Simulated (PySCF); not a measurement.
Property card for Cu(py)Me, `[CH3][Cu]<-[n]1ccccc1`

Compound: Cu(py)Me, C6H8CuN (singlet state).
Structure used (PBE0-D3(BJ)/def2-SVP), in Å, numbered top down from 1:
```
atom  x, y, z in Å
Cu1    0.016   -0.001   -1.874
N2     0.000   -0.001    0.071
C3     0.041    1.151    0.756
C4     0.033    1.194    2.145
C5    -0.021   -0.003    2.854
C6    -0.065   -1.200    2.142
C7    -0.053   -1.153    0.753
H8     0.083    2.066    0.160
H9     0.070    2.157    2.657
H10   -0.029   -0.004    3.946
H11   -0.108   -2.164    2.652
H12   -0.087   -2.068    0.156
C13    0.022   -0.001   -3.781
H14   -1.002    0.055   -4.191
H15    0.484   -0.919   -4.188
H16    0.584    0.856   -4.193
```

From PBE0-D3(BJ)/def2-SVP geometry optimisation, gas phase (PySCF):

```
Point group                  : Cs
Rotational constants A, B, C : 5.772, 0.749, 0.666 GHz
```

From CAM-B3LYP/def2-SVPD ground state and vertical TDDFT (core frozen in the response) (PySCF):

```
Dipole moment                                                     : 8.11 D
HOMO energy                                                       : -6.64 eV
LUMO energy                                                       : -0.89 eV
HOMO–LUMO gap                                                     : 5.75 eV
Lowest singlet excitation                                         : 3.21 eV (386 nm, f = 0.002)
Strongest line among the 15 lowest singlet transitions            : S9 at 5.09 eV (244 nm, f = 0.112)
Lowest triplet excitation (Tamm–Dancoff)                          : 3.15 eV
Static isotropic polarisability                                   : 104.9 au
Electronic spatial extent ⟨r²⟩ about the centre of nuclear charge : 1647 bohr²
```

B3LYP/pcSseg-1 (pcSseg-2 on Cu) ground state and GIAO shieldings, non-relativistic (PySCF):

```
13C chemical shifts (computed TMS as zero) by class : 155.5 (C3/C7), 144.1 (C5), 131.1 (C4/C6), -22.4 (C13) ppm
1H chemical shifts (computed TMS as zero) by class  : 8.55 (H8/H12), 7.72 (H10), 7.28 (H9/H11), -0.88 (H14/H15/H16) ppm
```

PBE/pcJ-1 Cu:pcSseg-1 indirect spin-spin coupling, non-relativistic, gas phase; spin–dipole term left out for some pairs (PySCF):

```
Largest of the computed one-bond spin–spin couplings (means over like bonds) : 13C–1H +178.0 (C3–H8 and 1 like it), 13C–1H +160.2 (C4–H9 and 1 like it), 13C–1H +158.0 (C5–H10), 13C–1H +117.0 (C13–H14 and 2 like it), 13C–13C +54.0 (C3–C4 and 1 like it), 13C–13C +52.5 (C4–C5 and 1 like it), 15N–13C -3.0 (N2–C3 and 1 like it) Hz
```

Monoisotopic mass (most abundant isotopes): 156.9953 u.

The largest Löwdin shares of the LUMO are 0.24 on C5, 0.22 on N2, 0.12 on C7 and 0.12 on C3. With B = h/(8π²I), that is 505.379 GHz u Å² over I, the principal moments of inertia are 87.6, 674.7 and 759.1 u Å² (most abundant isotopes); the inertial defect Ic − Ia − Ib is -3.2 u Å² (zero for a rigid planar frame, negative otherwise). S1 lies 2.54 eV below the HOMO–LUMO gap; its leading configuration is HOMO→LUMO, weight 0.92. A dipole of 8.11 D is allowed in Cs, and pure rotational transitions are dipole-allowed.

Wall time of the runs with 16 atoms in the input: B3LYP/pcSseg-1 Cu:pcSseg-2 NMR shielding, 49 s; PBE/pcJ-1 Cu:pcSseg-1 indirect spin-spin coupling, 1.7 min; TDDFT CAM-B3LYP/def2-SVPD, 1.8 min; PBE0-D3(BJ)/def2-SVP geometry optimisation, 3.3 min. They ran on one thread of Arm Neoverse V1. This isn't a like-for-like benchmark. The hosts were shared, so the times are rough.
